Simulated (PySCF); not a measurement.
Some computed properties have been withheld. Give your best values.

C4H9FOS.
Cartesian coordinates in Å at the PBE0-D3(BJ)/def2-SVP level; atoms count from 1:
```xyz
16
C4H9FOS angstrom
C     -2.3502   -0.1754    0.3855
C     -0.8703   -0.3269    0.1270
F     -0.5993    0.1225   -1.1602
C     -0.0052    0.4416    1.0996
S      1.7153   -0.2094    1.1600
C      2.3072    0.3898   -0.4450
O      1.5726   -1.7024    1.0278
H     -2.6477    0.8842    0.3693
H     -2.9188   -0.7074   -0.3906
H     -2.6186   -0.6025    1.3626
H     -0.5640   -1.3876    0.1753
H      0.0095    1.5208    0.8811
H     -0.3711    0.2948    2.1271
H      2.3665    1.4877   -0.4353
H      1.6385    0.0349   -1.2384
H      3.3108   -0.0416   -0.5594
```

```csv
property,level,value
point group of the PBE0-D3(BJ)/def2-SVP geometry,PBE0-D3(BJ)/def2-SVP,?
"rotational constants A, B, C of the PBE0-D3(BJ)/def2-SVP geometry",PBE0-D3(BJ)/def2-SVP,"3.631, 1.427, 1.248 GHz"
dipole moment,wB97X-D/pcSseg-1,3.49 D
HOMO energy,wB97X-D/pcSseg-1,-8.52 eV
LUMO energy,wB97X-D/pcSseg-1,2.86 eV
13C chemical shifts (computed TMS as zero) by class,GIAO wB97X-D/pcSseg-1,"78.3 (C2), 56.9 (C4), 40.8 (C6), 22.9 (C1) ppm"
1H chemical shifts (computed TMS as zero) by class,GIAO wB97X-D/pcSseg-1,?
"isotropic shieldings of nuclei other than C and H, by class",GIAO wB97X-D/pcSseg-1,?
```

The electronic properties come from PySCF, for the isolated species, density fitting. NMR classes are plain means over equivalent atoms (diastereotopic ones count apart unless rotation or inversion swaps them), as if these changed places fast; in this geometry the members of some classes differ.

Question: What are the isotropic shieldings of nuclei other than C and H, by class?

Answer: 290 (O7), 377 (F3), 215 (S5) ppm.

Question: The point group of the PBE0-D3(BJ)/def2-SVP geometry?

Answer: C1.

Question: The 1H chemical shifts (computed TMS as zero) by class?

Answer: 5.80 (H11), 2.44 (H14/H15/H16), 2.18 (H13), 2.06 (H12), 1.45 (H8/H9/H10) ppm.

A dipole of 3.49 D is allowed in C1, and pure rotational transitions are dipole-allowed. The dipole matches unit charges of opposite sign 0.73 Å apart (1 e·Å = 4.8032 D). With B = h/(8π²I), that is 505.379 GHz u Å² over I, the principal moments of inertia are 139.2, 354.2 and 404.9 u Å² (most abundant isotopes).

One conformer stands for the species.

Dipole moments in a basis without diffuse functions can be off by tens of per cent, above all for small hydrides.

Run time: the wB97X-D/pcSseg-1 NMR shielding run behind this (16 atoms in its input) needed 45 s on one thread (processor not recorded).
